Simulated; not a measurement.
Reactions of `Cl[CH2][AlH][Cl]`.

Program: an electronic-structure code. Geometries: PBE0-D4/def2-TZVP. ΔE: electronic, gas phase. CBS: MP2 limit from def2 TZ/QZ plus the TZ coupled-cluster correction, frozen cores. This one scheme is used for every species. def2 core potentials past Kr. For I outer-core shells are correlated without core-valence functions, which leaves a few kJ/mol of doubt a bond. One conformer a species, not always the lowest. Close contacts that the SMILES don't draw, and that count in the energies: Al···Cl 2.46 Å in `Cl[CH2][AlH][Cl]`; Cl···Al 2.55 Å in `C[O][AlH][CH2]Cl`; H···Al 1.99 Å in `B[NH][AlH][Cl]`.

Question: Order these by ΔE at CCSD(T)/CBS, lowest first. (Estimate.)
A. `Cl[CH2][AlH][Cl]` + `CCCCl` → `ClCCCCCl` + `[AlH2][Cl]`
B. `Cl[CH2][AlH][Cl]` + `COB(O)S` → `C[O][AlH][CH2]Cl` + `OB(S)Cl`
C. `Cl[CH2][AlH][Cl]` + `CNC` → `C[N](C)[AlH][Cl]` + `CCl`
D. `Cl[CH2][AlH][Cl]` + HI → `ClCI` + `[AlH2][Cl]`
E. `Cl[CH2][AlH][Cl]` + `BN` → `B[NH][AlH][Cl]` + `CCl`

Answer: C (-21.9 kcal/mol), E (-16.6 kcal/mol), A (+9.1 kcal/mol), D (+15.1 kcal/mol), B (+18.9 kcal/mol).

Largest T1 diagnostic: 0.012, for `BN`.

Wall times of runs on species here: PBE0-D4/def2-TZVP vibrational analysis (12 runs), 2.9 s to 3.3 min each. They ran on 2 to 4 threads of various AMD EPYC, Arm Neoverse and Intel Xeon processors (where recorded), plus one NVIDIA H100 GPU for one of the runs. Some shared hosts and GPUs; development build.
